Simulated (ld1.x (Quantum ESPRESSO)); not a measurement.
Pseudopotential generation for zirconium: ultrasoft, PBE, fully relativistic.

ld1.x (Quantum ESPRESSO) 7.5 input, shortened:

```
&input
   title='Zr', zed=40., rel=2, dft='PBE', iswitch=3,
   config='[Kr] 4d2 4f-2 5s2 5p0', rel_dist='average'
 /
 &inputp
   pseudotype=3, tm=.true., lloc=-1, rcloc=2.80,
   nlcc=.true., new_core_ps=.true., rcore=1.75
 /
7
5S  1  0   2.00   0.00  1.75  2.30  0.0
5S  1  0   0.00   0.65  1.75  2.30  0.0
5P  2  1   0.00   0.00  3.45  4.70  0.0
5P  2  1   0.00   1.30  3.45  4.70  0.0
4D  3  2   2.00   0.00  2.05  2.35  0.0
4D  3  2   0.00   2.75  2.05  2.35  0.0
4F  4  3  -2.00   0.10  3.40  4.35  0.0
 &test
   configts(1)='4d2 5s2 5p0'
 /
```

Open shells are filled in proportion to 2j + 1 (rel_dist='average').

All-electron outer shells of the reference configuration (PBE, scalar-relativistic, ld1.x):

```csv
shell,level (eV),outermost node (bohr),outermost maximum (bohr)
4s,-54.50,0.55,1.08
4p,-32.46,0.56,1.17
5s,-4.44,1.47,3.15
4d,-3.60,0.58,1.59
5p,-1.47,1.70,4.15
```

(1) Is a potential produced?

## Answers

(1) No. ld1.x (Quantum ESPRESSO) 7.5 stopped with "run_pseudo: Errors in PS-KS equation": the pseudo-atom solver did not find the valence states with the expected number of nodes, which is the usual sign of a ghost state. Before that it printed "Warning: n=1, l=0 expected 0 nodes, found 1".

The run behind this lasted 1.7 s of wall time on one thread (processor not recorded).
